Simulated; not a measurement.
A further run on MnN tetracyanoporphyrin (C24H8MnN9).

```yaml
crystal:
  periodic: [false, false, false]
  atoms:
    - {symbol: N, position_ang: [3.326358, 5.020412, -0.049816]}
    - {symbol: C, position_ang: [2.682003, 4.048958, -0.041386]}
    - {symbol: C, position_ang: [1.892706, 2.858330, -0.033356]}
    - {symbol: C, position_ang: [2.563515, 1.628701, -0.035646]}
    - {symbol: C, position_ang: [3.997580, 1.507169, -0.069738]}
    - {symbol: C, position_ang: [4.268492, 0.170964, -0.068172]}
    - {symbol: C, position_ang: [2.994994, -0.499459, -0.033314]}
    - {symbol: N, position_ang: [1.955252, 0.397563, -0.023109]}
    - {symbol: C, position_ang: [2.856096, -1.893256, -0.028697]}
    - {symbol: C, position_ang: [4.046807, -2.682439, -0.034082]}
    - {symbol: N, position_ang: [5.018638, -3.326249, -0.040186]}
    - {symbol: C, position_ang: [1.626436, -2.564012, -0.033305]}
    - {symbol: C, position_ang: [1.504938, -3.998048, -0.068385]}
    - {symbol: C, position_ang: [0.168724, -4.268998, -0.067891]}
    - {symbol: C, position_ang: [-0.501724, -2.995528, -0.032619]}
    - {symbol: N, position_ang: [0.395280, -1.955753, -0.021620]}
    - {symbol: C, position_ang: [-1.895522, -2.856690, -0.027419]}
    - {symbol: C, position_ang: [-2.684700, -4.047408, -0.031915]}
    - {symbol: N, position_ang: [-3.328600, -5.019182, -0.037057]}
    - {symbol: C, position_ang: [-2.566333, -1.627067, -0.032315]}
    - {symbol: C, position_ang: [-4.000384, -1.505617, -0.067241]}
    - {symbol: C, position_ang: [-4.271319, -0.169406, -0.068860]}
    - {symbol: C, position_ang: [-2.997825, 0.501085, -0.034731]}
    - {symbol: N, position_ang: [-1.958083, -0.395908, -0.022286]}
    - {symbol: C, position_ang: [-2.858917, 1.894890, -0.032297]}
    - {symbol: C, position_ang: [-4.049531, 2.684208, -0.039584]}
    - {symbol: N, position_ang: [-5.021052, 3.328468, -0.047197]}
    - {symbol: C, position_ang: [-1.629261, 2.565643, -0.037525]}
    - {symbol: C, position_ang: [-1.507780, 3.999640, -0.074684]}
    - {symbol: C, position_ang: [-0.171570, 4.270553, -0.075111]}
    - {symbol: C, position_ang: [0.498898, 2.997157, -0.038090]}
    - {symbol: N, position_ang: [-0.398106, 1.957405, -0.025028]}
    - {symbol: H, position_ang: [4.692107, 2.345809, -0.097849]}
    - {symbol: H, position_ang: [5.234801, -0.331041, -0.094661]}
    - {symbol: H, position_ang: [2.343604, -4.692540, -0.096242]}
    - {symbol: H, position_ang: [-0.333246, -5.235303, -0.095325]}
    - {symbol: H, position_ang: [-4.694833, -2.344382, -0.093825]}
    - {symbol: H, position_ang: [-5.237641, 0.332515, -0.097021]}
    - {symbol: H, position_ang: [-2.346453, 4.694111, -0.103284]}
    - {symbol: H, position_ang: [0.330374, 5.236823, -0.104125]}
    - {symbol: Mn, position_ang: [-0.001375, 0.001175, 0.364704]}
    - {symbol: N, position_ang: [-0.001250, 0.002506, 1.842289]}
basis:
  gaussian: {orbitals: STO-3G}
hamiltonian: {xc: {name: B3LYP}}
```

```sh
$ dft run in.yaml --threads 2 --pin off --events-out ev --progress --plain --max-ram 31744MiB --backend cuda --devices 0, --max-vram 18GiB
```

Shortened log:

```
Functional definition: B3LYP
2762 factors; integrals over basis functions are off by at most 4.9e-4 eV
mean field evaluation 1: about -68788.6148 eV, gradient 2.0e2 eV
mean field evaluation 2: about -67754.7987 eV, gradient 4.3e2 eV
mean field evaluation 4: about -68805.3776 eV, gradient 1.9e2 eV
mean field evaluation 8: about -68831.1715 eV, gradient 1.8e2 eV
mean field evaluation 16: about -68928.6020 eV, gradient 5.6e0 eV
mean field evaluation 32: about -68929.5111 eV, gradient 1.5e-1 eV
mean field evaluation 64: about -68929.5111 eV, gradient 8.1e-3 eV
mean field evaluation 96: about -68925.2511 eV, gradient 2.0e1 eV
mean field -68929.51112504 eV, -2533.1128117445 hartree, gradient 2.1e-6 eV, S^2 0.000000; 4 other end points of the search recorded, 0 dependent functions left out
reference -68929.51153070 eV, -2533.1128266522 hartree; 120, 120 occupied and 71, 71 virtual orbitals, 2762 factors
Total energy: -68929.51153070 eV, -2533.1128266522 hartree
```

Hardware: 2 threads of AMD EPYC 7R13 on a shared host and a share (18 GiB) of an NVIDIA H100 80GB HBM3. Wall time 11 s.

B3LYP takes the VWN-RPA correlation. The restricted singlet is unstable towards broken spin symmetry in Hartree–Fock (as tested in another run); at RKS B3LYP/STO-3G this wasn't settled.
